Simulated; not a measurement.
Cost and result for the atomization energy of `C=[CH][GeH2][OH]` (10 atoms, 9 bonds).

| atom | x (Å) | y (Å) | z (Å) |
| --- | --- | --- | --- |
| C1 | 1.579 | -0.401 | -0.322 |
| C2 | 0.661 | -0.504 | 0.631 |
| Ge3 | -1.175 | 0.044 | 0.340 |
| O4 | -1.273 | 0.870 | -1.240 |
| H5 | 2.611 | -0.702 | -0.162 |
| H6 | 1.333 | -0.014 | -1.307 |
| H7 | 0.943 | -0.902 | 1.604 |
| H8 | -1.643 | 1.000 | 1.459 |
| H9 | -2.137 | -1.145 | 0.209 |
| H10 | -0.898 | 1.753 | -1.212 |

Total charge 0; spin multiplicity 1. Correlated methods include outer-core shells of Ge, which these sets cover unevenly. Scalar relativity is left out up to krypton. Geometry: relaxed with PBE0-D4/def2-TZVP. It is one conformer, not always the lowest. Program: an electronic-structure code. All runs use 4 threads of an Arm Neoverse V2 on a shared host. Times are those of one run each, without the atoms' runs, and a repeat can differ threefold. Electronic energies, without spin–orbit coupling; frozen cores. CCSD(T)/CBS adds CCSD(T) − MP2 in def2-TZVPP to the MP2 limit, and its time is that of the two runs behind it. T1 = 0.012. With those shells the extrapolation isn't a true limit. B3LYP takes the VWN-RPA correlation (the form of Gaussian; ORCA's B3LYP/G).

CCSD(T)/CBS is a level of theory with its own doubt, some kJ/mol a heavy atom from the limit and from the frozen cores, so smaller differences don't rank the functionals.

```json
{"level": "PBE-D4/def2-TZVPP (with forces)", "functions": "225", "wall time": "1.9 s", "atomization (kcal/mol)": "878.5", "difference from CCSD(T)/CBS": "8.9", "per bond": "1.0"}
{"level": "PBE0-D4/def2-TZVPP", "functions": "225", "wall time": "2.3 s", "atomization (kcal/mol)": "863.2", "difference from CCSD(T)/CBS": "-6.4", "per bond": "-0.7"}
{"level": "B3LYP-D4/def2-TZVPP (with forces)", "functions": "225", "wall time": "3.4 s", "atomization (kcal/mol)": "863.6", "difference from CCSD(T)/CBS": "-6.0", "per bond": "-0.7"}
{"level": "r2SCAN-D4/def2-TZVPP (with forces)", "functions": "225", "wall time": "3.7 s", "atomization (kcal/mol)": "867.4", "difference from CCSD(T)/CBS": "-2.2", "per bond": "-0.2"}
{"level": "B2PLYP/def2-TZVPP", "functions": "225", "wall time": "4 s", "atomization (kcal/mol)": "857.5", "difference from CCSD(T)/CBS": "-12.1", "per bond": "-1.3"}
{"level": "ωB97X-V/def2-TZVPP", "functions": "225", "wall time": "6 s", "atomization (kcal/mol)": "867.6", "difference from CCSD(T)/CBS": "-2.0", "per bond": "-0.2"}
{"level": "ωB97M-V/def2-TZVPP (with forces)", "functions": "225", "wall time": "8.5 s", "atomization (kcal/mol)": "865.2", "difference from CCSD(T)/CBS": "-4.4", "per bond": "-0.5"}
{"level": "MP2/def2-QZVPP", "functions": "440", "wall time": "17 s", "atomization (kcal/mol)": "871.7", "difference from CCSD(T)/CBS": "2.1", "per bond": "0.2"}
{"level": "CCSD(T)/def2-TZVPP", "functions": "225", "wall time": "110 s", "atomization (kcal/mol)": "850.4", "difference from CCSD(T)/CBS": "-19.2", "per bond": "-2.1"}
{"level": "CCSD(T)/CBS(def2)", "functions": "–", "wall time": "2 min", "atomization (kcal/mol)": "869.6", "difference from CCSD(T)/CBS": "0.0", "per bond": "0.0"}
```

From PBE to PBE0 (25 % exact exchange), in def2-TZVPP and without D4, the atomization energy moves by −14.6 kcal/mol: exact exchange takes away binding that semilocal exchange gives to molecules. The D4 term adds +6.8 kcal/mol with B3LYP and +3.6 kcal/mol with PBE0; it sums over pairs of atoms, weighted by their polarisabilities, and B3LYP, whose exchange is more repulsive, gets the larger term. In def2-TZVPP, CCSD(T) changes the Hartree–Fock value by +222.9 kcal/mol (the triples alone add +13.0 kcal/mol) and MP2 changes it by +233.1 kcal/mol; breaking electron pairs costs correlation energy, which Hartree–Fock lacks.

For some Ge, Se and Sn compounds the MP2-based and the directly extrapolated limit differ by 10 to 25 kJ/mol.
